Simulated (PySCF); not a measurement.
Isomers of C5H7ClO3Si, one GFN2-xTB conformer each. Single-point energies are computed at PBE0/pcSseg-1 (PySCF, gas phase, no added dispersion term), electronic only.

Task: Rank them by PBE0/pcSseg-1 energy, lowest first (kJ/mol).
A. `[O:1]=[C:2]1[O:3][CH:4]=[C:5]([SiH2:6][CH2:7][Cl:8])[CH2:9][O:10]1` with C4–C5–Si6–C7 116°, C5–Si6–C7–Cl8 64°, O1–C2–O3–C4 -167°, C2–O3–C4–C5 -17°, C4–C5–C9–O10 23°, C5–C9–O10–C2 -30°
B. `[CH3:1][O:2]/[CH:3]=[C:4](\[Cl:5])[C@H:6]1[O:7][C:8](=[O:9])[SiH2:10]1` with C1–O2–C3–C4 -175°, C3–C4–C6–O7 4°
C. `[CH3:1][SiH2:2]/[CH:3]=[C:4](\[Cl:5])[C:6](=[O:7])[O:8][CH:9]=[O:10]` with C1–Si2–C3–C4 74°, C3–C4–C6–O7 3°, C4–C6–O8–C9 179°, C6–O8–C9–O10 0°
D. `[CH2:1]=[C:2]([CH:3]=[O:4])[Si@H:5]([Cl:6])[O:7][C:8]([CH3:9])=[O:10]` with C1–C2–C3–O4 171°, C1–C2–Si5–Cl6 -95°, C2–Si5–O7–C8 -41°, Si5–O7–C8–C9 164°
E. `[CH2:1]=[C:2]([CH3:3])[C@@H:4]1[O:5][Si@@H:6]([Cl:7])[O:8][C:9]1=[O:10]` with C1–C2–C4–O5 19°
F. `[CH3:1][O:2]/[CH:3]=[C:4](/[Cl:5])[C@H:6]1[O:7][C:8](=[O:9])[SiH2:10]1` with C1–O2–C3–C4 176°, C3–C4–C6–O7 -62°
G. `[CH2:1]=[C:2]([CH3:3])[C@@H:4]1[O:5][Si@H:6]([Cl:7])[O:8][C:9]1=[O:10]` with C1–C2–C4–O5 19°
H. `[CH3:1][Si:2]([OH:3])([OH:4])[c:5]1[o:6][cH:7][cH:8][c:9]1[Cl:10]` with C1–Si2–O3–H 67°, C1–Si2–O4–H 165°, C1–Si2–C5–O6 96°

Result: G (0.0), E (0.9), H (70.0), D (90.4), A (325.6), C (329.8), B (471.9), F (483.6).

As drawn, the lowest has an Si–O bond, which the highest lacks; the highest has a four-membered ring and an Si–C bond, which the lowest lacks. Neighbours about 10 kJ/mol apart or less (C=C(C)[C@@H]1O[Si@H](Cl)OC1=O and C=C(C)[C@@H]1O[Si@@H](Cl)OC1=O; O=C1OC=C([SiH2]CCl)CO1 and C[SiH2]/C=C(\Cl)C(=O)OC=O) can change places with a better method, another conformer or zero-point energy. C=C(C)[C@@H]1O[Si@H](Cl)OC1=O and C=C(C)[C@@H]1O[Si@@H](Cl)OC1=O are stereoisomers, 0.9 kJ/mol apart in the conformers taken. CO/C=C(\Cl)[C@H]1OC(=O)[SiH2]1 and CO/C=C(/Cl)[C@H]1OC(=O)[SiH2]1 are stereoisomers, 11.7 kJ/mol apart in the conformers taken. GFN2-xTB itself gives, in the same order: 0.0, 0.1, 132.8, 213.9, 363.1, 452.8, 499.6, 490.8. Both levels put the same isomer lowest; measured from each level's own lowest isomer, the values differ by up to 123.5 kJ/mol (C=C(C=O)[Si@H](Cl)OC(C)=O: 213.9 against 90.4).

Task: Which frontier levels, dipoles and rotational constants go with these structures?

Result: 
```json
{"SMILES": "C=C(C)[C@@H]1O[Si@H](Cl)OC1=O", "HOMO (eV, PBE0/pcSseg-1)": "-7.50", "LUMO (eV)": "-0.45", "dipole (D)": "2.39", "A, B, C (MHz)": "1722, 751.6, 616.6"}
{"SMILES": "C=C(C)[C@@H]1O[Si@@H](Cl)OC1=O", "HOMO (eV, PBE0/pcSseg-1)": "-7.57", "LUMO (eV)": "-0.45", "dipole (D)": "2.53", "A, B, C (MHz)": "2162, 640.9, 551.3"}
{"SMILES": "C[Si](O)(O)c1occc1Cl", "HOMO (eV, PBE0/pcSseg-1)": "-6.86", "LUMO (eV)": "-0.37", "dipole (D)": "1.64", "A, B, C (MHz)": "1336, 815.2, 598.2"}
{"SMILES": "C=C(C=O)[Si@H](Cl)OC(C)=O", "HOMO (eV, PBE0/pcSseg-1)": "-7.76", "LUMO (eV)": "-2.21", "dipole (D)": "2.02", "A, B, C (MHz)": "1204, 872.9, 659.2"}
{"SMILES": "O=C1OC=C([SiH2]CCl)CO1", "HOMO (eV, PBE0/pcSseg-1)": "-7.79", "LUMO (eV)": "-1.02", "dipole (D)": "5.92", "A, B, C (MHz)": "2120, 496.4, 428.5"}
{"SMILES": "C[SiH2]/C=C(\\Cl)C(=O)OC=O", "HOMO (eV, PBE0/pcSseg-1)": "-8.08", "LUMO (eV)": "-2.51", "dipole (D)": "3.39", "A, B, C (MHz)": "2323, 465.4, 411.6"}
{"SMILES": "CO/C=C(\\Cl)[C@H]1OC(=O)[SiH2]1", "HOMO (eV, PBE0/pcSseg-1)": "-6.54", "LUMO (eV)": "-0.79", "dipole (D)": "1.72", "A, B, C (MHz)": "1378, 637.4, 472.0"}
{"SMILES": "CO/C=C(/Cl)[C@H]1OC(=O)[SiH2]1", "HOMO (eV, PBE0/pcSseg-1)": "-6.68", "LUMO (eV)": "-0.69", "dipole (D)": "4.56", "A, B, C (MHz)": "1350, 756.1, 603.3"}
```

Task: As an exercise, what shares would exp(−E/RT) give at 500 K from these electronic energies alone (no entropy, no degeneracies)?

Result: RT = 4.157 kJ/mol: C=C(C)[C@@H]1O[Si@H](Cl)OC1=O 55.3 %, C=C(C)[C@@H]1O[Si@@H](Cl)OC1=O 44.7 %, C[Si](O)(O)c1occc1Cl under 0.1 %, C=C(C=O)[Si@H](Cl)OC(C)=O under 0.1 %, O=C1OC=C([SiH2]CCl)CO1 under 0.1 %, C[SiH2]/C=C(\Cl)C(=O)OC=O under 0.1 %, CO/C=C(\Cl)[C@H]1OC(=O)[SiH2]1 under 0.1 %, CO/C=C(/Cl)[C@H]1OC(=O)[SiH2]1 under 0.1 %.

Run times: 8 timed runs behind this (PBE0/pcSseg-1 NMR shielding; inputs of 17 atoms) needed 45 to 84 s of wall time each (median 77 s), on one thread of Arm Neoverse N1 or Arm Neoverse V1. The hosts were shared with other jobs.
